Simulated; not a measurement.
# Redistribution: C3H3F3 + C4H4F4 → C3H4F2 + C4H3F5

Species: C3H3F3 `F/C=C/C(F)F`, singlet; C4H4F4 `FC1CC(F)C1(F)F`, singlet; C3H4F2 `F/C=C\CF`, singlet; C4H3F5 `FC1CC(F)(F)C1(F)F`, singlet. The partners trade F for H; both sit on C, so the bond types are kept.

Shapes, held fixed at every level: PBE0-D4/def2-TZVP. Flexible molecules stand in one conformer, not always the lowest. Programs: an electronic-structure code. The zero-point and thermal change to 298 K, harmonic and unscaled (PBE0-D4/def2-TZVP), is -0.7 kJ/mol.

```
               level                    kind  ΔH(298 K) (kJ/mol)
         HF/def2-SVP            Hartree–Fock                +7.7
r2SCAN-D4/def2-TZVPP                meta-GGA                +2.2
  wB97M-V/def2-TZVPP  range-separated hybrid                +3.5
  wB97X-V/def2-TZVPP  range-separated hybrid                +3.4
   B2PLYP/def2-TZVPP           double hybrid                +4.7
    CCSD(T)/def2-SVP   coupled cluster or CI                +4.4
       CCSD/def2-SVP   coupled cluster or CI                +5.0
      MP2/def2-TZVPP     perturbation theory                +5.2
```

MP2/def2-TZVPP gives ΔH(298 K) = +5.2 kJ/mol; the levels span +2.2 to +7.7. The median of the levels is +4.6. No measured value is set beside it here.

Cost: 28 timed runs behind this (inputs of 9 to 12 atoms) took 2.8 s to 3.1 min of wall time each (median 8.8 s), on 2 to 8 threads of various AMD EPYC, Arm Neoverse and Intel Xeon processors (where recorded), plus one NVIDIA H100 GPU for 7 of the runs. Some hosts and some GPUs were shared with other jobs. The program was a development build.
